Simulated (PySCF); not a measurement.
One ligand Y is varied and pulled off as a radical: Cd(F)1–Y. All species are isolated molecules in the gas phase. One relaxed conformer stands for each flexible species; it need not be the lowest. Multiplicities are imposed; where one is given, others were not computed. Strings in code marks are SMILES.

The LUMO from two functionals at the same geometries (BP86-D3(BJ)/def2-SVP), both in PySCF: PBE-D3(BJ)/def2-TZVP and B3LYP-D3(BJ)/def2-TZVP. B3LYP has the VWN-RPA correlation part, as in Gaussian. 

| species | B3LYP-D3(BJ)/def2-TZVP (eV) |
|---|---|
| Y = Cl | -2.76 |
| Y = F | -2.86 |
| Y = Br ([Cd(F)(Br)]) | -2.78 |
| Y = OH | -2.36 |
| Y = NH2 | -1.82 |
| Y = CH3 | -1.21 |
| Y = N(CH3)2 ([Cd(F)(N(CH3)2)]) | -1.79 |

**Question.** What does PBE-D3(BJ)/def2-TZVP give for each?

**Answer.** 
- Y = Cl: -3.32
- Y = F: -3.42
- Y = Br ([Cd(F)(Br)]): -3.32
- Y = OH: -2.90
- Y = NH2: -2.34
- Y = CH3: -1.71
- Y = N(CH3)2 ([Cd(F)(N(CH3)2)]): -2.34
Over these rows, drawn at random from the members with no instability flagged (it was tested for open shells, ions and some series alone), PBE minus B3LYP-D3(BJ): mean -0.54 eV, from -0.56 eV to -0.50 eV.
